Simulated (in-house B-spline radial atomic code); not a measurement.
A run on Ba- that did not converge. Method: scalar-relativistic (X2C) wB97X, spin-polarised, spherical fractional occupations, Fermi nucleus of rms radius 4.8378 fm; computed with a B-spline radial code for spherical atoms.

Command:
```bash
python run_scf.py task.json out
```
Settings (nuclear radius in fm, mass in u):
```
Z                56
configuration    [Xe] 5d1 6s2
hamiltonian      x2c
method           wb97x
spin_polarised   True
nucleus          fermi
rms_radius       4.8378
atomic_mass      137.90525
speed_of_light   137.035999084
```

First and last ten iterations of the last attempt (damped for 15 steps, keeping 80 % of the old Fock matrix, then DIIS):
```
 iter        energy (Eh)    residual
    1       -8130.131187    4.89e-01
    2       -8132.092563    2.61e-01
    3       -8133.685732    1.68e-01
    4       -8134.419290    1.09e-01
    5       -8134.942000    6.76e-02
    6       -8135.025957    4.46e-02
    7       -8135.063342    2.95e-02
    8       -8135.080696    2.02e-02
    9       -8135.088576    1.50e-02
   10       -8135.092542    1.12e-02
  111       -8135.095730    1.94e-03
  112       -8135.095929    2.08e-03
  113       -8135.095951    2.31e-03
  114       -8135.096040    2.62e-03
  115       -8135.096074    2.72e-03
  116       -8135.095132    1.57e-03
  117       -8135.095278    8.87e-04
  118       -8135.093362    1.93e-03
  119       -8135.094889    1.94e-03
  120       -8135.095765    1.64e-03
 not converged after 120 iterations
```

The smallest residual met was 7.2e-04; the threshold is about 6e-07. No energy from this run should be used.Radii and densities under X2C are those of the two-component orbitals, without the picture-change correction, which makes inner s shells of heavy atoms about 5 % too small.

The calculation behind this lasted 16 s of wall time on one thread (processor not recorded).
